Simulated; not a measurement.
Q: Isoelectronic series with 7 electrons, each ion in its NIST ground configuration. All-electron calculation, Dirac Kohn-Sham, LDA (Slater exchange, Perdew-Wang correlation), spin-unpolarised, spherical densities, finite nucleus; open shells fill j = l - 1/2 first; Fermi nuclear charge, rms radius of each element as measured or else 0.836 A^(1/3) + 0.57 fm. Program: a radial shooting solver on a logarithmic mesh with Libxc functionals. Total energies (hartree) and mean radii <r> (bohr):

ion    configuration  E (hartree)    2p3/2    2p1/2
N       [He] 2s2 2p3    -54.05528    1.482    1.480
P8+     [He] 2s2 2p3   -304.75562   0.4260   0.4244
V16+    [He] 2s2 2p3   -767.08376   0.2523   0.2500
Ga24+   [He] 2s2 2p3  -1446.09382   0.1792   0.1762
Ag40+   [He] 2s2 2p3  -3488.39310   0.1131   0.1085
Cs48+   [He] 2s2 2p3   -4877.2833  0.09526  0.08989
Lu64+   [He] 2s2 2p3   -8489.8332  0.07207  0.06501
Au72+   [He] 2s2 2p3  -10774.4044  0.06408  0.05610
Fr80+   [He] 2s2 2p3  -13436.4353  0.05757  0.04861
Am88+   [He] 2s2 2p3  -16541.9267  0.05216  0.04213
Lr96+   [He] 2s2 2p3  -20187.0218  0.04758  0.03637

Estimate the row of Eu56+ ([He] 2s2 2p3).

A: E (hartree) -6535.7752; 2p3/2 0.08214; 2p1/2 0.07595.

Run times: 12 timed runs behind this took 0.04 to 0.05 s of wall time each (median 0.04 s), on one thread (processor not recorded).
